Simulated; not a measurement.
Nudged elastic band run: C$_{2}$H$_{3}$FSi

Input:

```yaml
crystal:
  periodic: [false, false, false]
  atoms:
    - { symbol: F, position_ang: [-1.892811, -1.201323, 0.041842] }
    - { symbol: Si, position_ang: [-0.749842, -0.174566, -0.47365] }
    - { symbol: C, position_ang: [0.326002, 0.692151, 0.660634] }
    - { symbol: C, position_ang: [0.956931, -0.323665, 0.03619] }
    - { symbol: H, position_ang: [-1.234744, 0.322416, -1.772146] }
    - { symbol: H, position_ang: [0.627203, 1.421251, 1.416695] }
    - { symbol: H, position_ang: [1.967252, -0.736274, 0.090435] }
basis:
  gaussian: { orbitals: def2-SVP }
hamiltonian:
  xc: cam_b3lyp
  dispersion: d4
neb:
  order_check: false
  images: 5
  f_tol: 0.03
  max_iterations: 60
  final_atoms:
    - { symbol: F, position_ang: [-1.16723459, -2.49987959, -0.19047027] }
    - { symbol: Si, position_ang: [-1.34818594, -0.92868499, -0.61684414] }
    - { symbol: C, position_ang: [0.40472922, 1.10199149, 0.02224365] }
    - { symbol: C, position_ang: [0.20636102, -0.21627247, 0.16109155] }
    - { symbol: H, position_ang: [-0.3125362, 1.72908025, -0.52417914] }
    - { symbol: H, position_ang: [1.27360946, 1.62723331, 0.43457752] }
    - { symbol: H, position_ang: [0.94324804, -0.813478, 0.71358082] }
  initial_path:
    images:
      - { positions_ang: [[-1.892811, -1.201323, 0.041842], [-0.749842, -0.174566, -0.47365], [0.326002, 0.692151, 0.660634], [0.956931, -0.323665, 0.03619], [-1.234744, 0.322416, -1.772146], [0.627203, 1.421251, 1.416695], [1.967252, -0.736274, 0.090435]] }
      - { positions_ang: [[-1.90273617, -1.27406877, 0.03738173], [-0.77152305, -0.28018779, -0.54638498], [0.284573, 0.68694619, 0.54777045], [0.93968847, -0.35621061, 0.02062846], [-1.04380575, 0.50482053, -1.42268956], [0.54893073, 1.47030761, 1.24227494], [1.94486377, -0.75161716, 0.12101897]] }
      - { positions_ang: [[-1.91266133, -1.34681455, 0.03292146], [-0.7932041, -0.38580959, -0.61911997], [0.243144, 0.68174138, 0.4349069], [0.92244594, -0.38875622, 0.00506692], [-0.85286751, 0.68722507, -1.07323312], [0.47065847, 1.51936423, 1.06785488], [1.92247554, -0.76696032, 0.15160293]] }
      - { positions_ang: [[-1.9225865, -1.41956032, 0.02846118], [-0.81488516, -0.49143138, -0.69185495], [0.201715, 0.67653657, 0.32204335], [0.90520341, -0.42130183, -0.01049463], [-0.66192926, 0.8696296, -0.72377667], [0.3923862, 1.56842084, 0.89343482], [1.9000873, -0.78230348, 0.1821869]] }
      - { positions_ang: [[-1.67080253, -1.77966675, -0.04451597], [-0.99265208, -0.63718258, -0.66685135], [0.26938641, 0.81835488, 0.22211012], [0.67225595, -0.35295871, 0.04670076], [-0.54546491, 1.15611315, -0.65724416], [0.68612729, 1.588025, 0.74048238], [1.58114088, -0.79269499, 0.35931821]] }
      - { positions_ang: [[-1.41901856, -2.13977317, -0.11749312], [-1.17041901, -0.78293379, -0.64184774], [0.33705781, 0.96017318, 0.12217688], [0.43930848, -0.28461559, 0.10389616], [-0.42900056, 1.4425967, -0.59071165], [0.97986837, 1.60762916, 0.58752995], [1.26219446, -0.8030865, 0.53644951]] }
      - { positions_ang: [[-1.16723459, -2.49987959, -0.19047027], [-1.34818594, -0.92868499, -0.61684414], [0.40472922, 1.10199149, 0.02224365], [0.20636102, -0.21627247, 0.16109155], [-0.3125362, 1.72908025, -0.52417914], [1.27360946, 1.62723331, 0.43457752], [0.94324804, -0.813478, 0.71358082]] }
```

Run as:

```bash
$ dft run input.yaml --threads 2 --pin off --max-ram 3072MiB --backend cpu --events-out ev --progress --plain --runs-dir out
```

Output, in part (warnings, iteration lines, the closing report on the highest movable image, with atoms numbered from 0):

```
NEB end point (image 0): max|allowed force component| = 3.187e-3 eV/Å (the criterion of neb.relax_end_points is 1.000e-2)
NEB end point (image 6): max|allowed force component| = 9.842e-3 eV/Å (the criterion of neb.relax_end_points is 1.000e-2)
NEB iter   1: max|band force component| = 1.034e1 eV/Å  barrier→ = 3.2413 eV  barrier← = 3.3651 eV  Δτ_max = 0.1954 Å  (187 SCF iters)
NEB iter   2: max|band force component| = 4.558e0 eV/Å  barrier→ = 2.2531 eV  barrier← = 2.3769 eV  Δτ_max = 0.2000 Å  (164 SCF iters)
NEB iter   3: max|band force component| = 2.755e0 eV/Å  barrier→ = 2.1827 eV  barrier← = 2.3064 eV  Δτ_max = 0.1025 Å  (165 SCF iters)
NEB iter   4: max|band force component| = 1.696e0 eV/Å  barrier→ = 1.8995 eV  barrier← = 2.0233 eV  Δτ_max = 0.1321 Å  (154 SCF iters)
NEB iter   5: max|band force component| = 6.025e-1 eV/Å  barrier→ = 1.6991 eV  barrier← = 1.8229 eV  Δτ_max = 0.0692 Å  (163 SCF iters)
NEB iter   6: max|band force component| = 5.818e-1 eV/Å  barrier→ = 1.6454 eV  barrier← = 1.7692 eV  Δτ_max = 0.0293 Å  (155 SCF iters)
NEB iter   7: max|band force component| = 4.414e-1 eV/Å  barrier→ = 1.6239 eV  barrier← = 1.7477 eV  CI = image 2  Δτ_max = 0.0355 Å  (148 SCF iters)
NEB iter   8: max|band force component| = 2.126e-1 eV/Å  barrier→ = 1.6148 eV  barrier← = 1.7386 eV  CI = image 2  Δτ_max = 0.0375 Å  (148 SCF iters)
NEB iter   9: max|band force component| = 5.123e-2 eV/Å  barrier→ = 1.6106 eV  barrier← = 1.7344 eV  CI = image 2  Δτ_max = 0.0137 Å  (154 SCF iters)
NEB iter  10: max|band force component| = 5.308e-2 eV/Å  barrier→ = 1.6099 eV  barrier← = 1.7337 eV  CI = image 2  Δτ_max = 0.0066 Å  (136 SCF iters)
NEB iter  11: max|band force component| = 2.083e-2 eV/Å  barrier→ = 1.6098 eV  barrier← = 1.7336 eV  CI = image 2  Δτ_max = 0.0000 Å  (261 SCF iters)
Total energy: -12707.29410895 eV, -466.9844451907 hartree
Atom 0 at    -1.759340    -1.289577     0.118621 Å, force    -0.002079     0.000812     0.002700 eV/Å
Atom 1 at    -0.693519    -0.568393    -0.899681 Å, force     0.011610    -0.019309    -0.004053 eV/Å
Atom 2 at     0.433854     0.721448     0.442487 Å, force    -0.004368    -0.009896     0.013564 eV/Å
Atom 3 at     0.977524    -0.354019     0.075658 Å, force    -0.003062     0.009322    -0.019391 eV/Å
Atom 4 at    -1.071962     0.892694    -0.917393 Å, force     0.000188     0.016223     0.007742 eV/Å
Atom 5 at     0.298080     1.637242     1.001209 Å, force     0.000225     0.004877    -0.007298 eV/Å
Atom 6 at     1.815354    -1.039405     0.179100 Å, force    -0.002514    -0.002028     0.006737 eV/Å
Dipole moment:     0.401403     0.267013     0.100815 e Å
```

The forces met the threshold. A vibrational analysis at the climbing image gives one clearly imaginary mode, 376i cm⁻¹: a first-order saddle point. The orbitals stay closed-shell, which can raise the energy where a bond breaks towards radicals; this wasn't checked here.

Final band (atoms are numbered from 1 in the order of the input):

```
image  path coordinate (Å)  energy (eV)  Si2–C3 (Å)  Si2–H5 (Å)  C3–H5 (Å)
    0                 0.00         0.00        1.79        1.47       2.91
    1                 0.75         0.67        1.81        1.45       2.50
    2                 1.49         1.61        2.18        1.51       2.04
    3                 2.30         0.62        2.25        1.89       1.19
    4                 3.10         0.16        2.52        2.43       1.11
    5                 3.90        -0.04        2.67        2.70       1.10
    6                 4.70        -0.12        2.76        2.85       1.10
```

The run took 67 s on 2 threads of AMD EPYC 7B13 (Zen 3) (shared host), peak memory 0.22 GiB.
